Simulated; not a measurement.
The numbers below are computed, except where a source is named.
All-electron atom: neutral manganese in [Ne] 3s2 3p5.75 3d5 4s2 4d0.25 (fractional occupations, a model configuration). Level of theory: scalar-relativistic Kohn-Sham, exchange-only r2SCAN, spin-unpolarised, spherical densities, finite nucleus; meta-GGA in the generalised Kohn-Sham scheme; Fermi nuclear charge, rms radius 3.7057 fm (a radial shooting solver on a logarithmic mesh with Libxc functionals).

Unscreened Slater integrals over Kohn-Sham orbitals (hartree).

| integral | value |
|---|---|
| F0(4d,4d) | 0.026846 |
| F2(4d,4d) | 0.014867 |
| F4(4d,4d) | 0.0098702 |
| F0(4d,4s) | 0.033563 |
| G2(4d,4s) | 4.1562e-06 |
| F0(4d,3d) | 0.033564 |
| F2(4d,3d) | 0.00010843 |
| F4(4d,3d) | 2.5784e-06 |
| G0(4d,3d) | 1.1006e-06 |
| G2(4d,3d) | 8.7752e-07 |
| G4(4d,3d) | 5.9221e-07 |
| F0(4d,3p) | 0.033565 |
| F2(4d,3p) | 5.6108e-05 |
| G1(4d,3p) | 1.1586e-06 |
| G3(4d,3p) | 7.4422e-07 |
| F0(4s,4s) | 0.29912 |
| F0(4s,3d) | 0.37831 |
| G2(4s,3d) | 0.047773 |
| F0(4s,3p) | 0.38818 |
| G1(4s,3p) | 0.020149 |
| F0(3d,3d) | 0.79571 |
| F2(3d,3d) | 0.36087 |
| F4(3d,3d) | 0.22324 |
| F0(3d,3p) | 0.88558 |
| F2(3d,3p) | 0.41308 |
| G1(3d,3p) | 0.51243 |
| G3(3d,3p) | 0.30891 |
| F0(3p,3p) | 1.0036 |
| F2(3p,3p) | 0.50331 |

Derived for the open shells (J is the average intra-shell exchange parameter used in DFT+U). 3p: J = F2/5 = 0.1007 hartree. 3d: Racah B = F2/49 - 5 F4/441 = 0.004834 hartree, C = 35 F4/441 = 0.01772 hartree, C/B = 3.67, F4/F2 = 0.619, J = (F2 + F4)/14 = 0.04172 hartree. 4d: Racah B = F2/49 - 5 F4/441 = 0.0001915 hartree, C = 35 F4/441 = 0.0007834 hartree, C/B = 4.09, F4/F2 = 0.664, J = (F2 + F4)/14 = 0.001767 hartree.

Time and hardware: the calculation behind this took 0.18 s of wall time on one thread (processor not recorded).
